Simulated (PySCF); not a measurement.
Mo(CS)(CO)5, C6MoO5S (singlet state).
Bonds: Mo1–C2, Mo1–C4, Mo1–C6, Mo1–C8, Mo1–C10, Mo1–C12, C2–S3, C4–O5, C6–O7, C8–O9, C10–O11, C12–O13.

Theory: PBE0-D3(BJ)/def2-SVP geometry optimisation, gas phase, def2 core potentials past Kr in PySCF.

Question: What internal coordinates does the optimisation give?

Answer: 
```
                   bond  length (bohr)
                 Mo1–C2          3.784
                 Mo1–C4          3.942
Mo1–C6 and 3 like bonds          3.885
                  C2–S3          2.926
                  C4–O5          2.155
 C6–O7 and 3 like bonds          2.156
```

Bonds in one row agree within 0.02 bohr and their mean is given. A selection of angles:
```
     angle  degrees
 C2–Mo1–C4    179.8
 C2–Mo1–C6     89.3
 C4–Mo1–C6     90.9
 C6–Mo1–C8    178.4
C6–Mo1–C10     90.0
 Mo1–C2–S3    179.8
 Mo1–C4–O5    179.9
 Mo1–C6–O7    178.9
```

The 6 C–Mo bonds span 2.002 Å (Mo1–C2) to 2.086 Å (Mo1–C4), a spread of 0.084 Å. Mo1 (molybdenum bonded to 6 C) is octahedral (the three widest angles are 179.8°, 178.4° and 178.2°, the others run from 89.1° to 91.0°). All 5 C–O bonds measure 1.140 to 1.141 Å.

Point group: C4v (every atom within 0.08 Å of its image). Stationary, but not proved a minimum.

Hardware: one thread, Arm Neoverse V2 (aarch64), on a shared host. Cost: 5.5 min, 1.1 GiB resident at most. These figures are those of the optimisation.
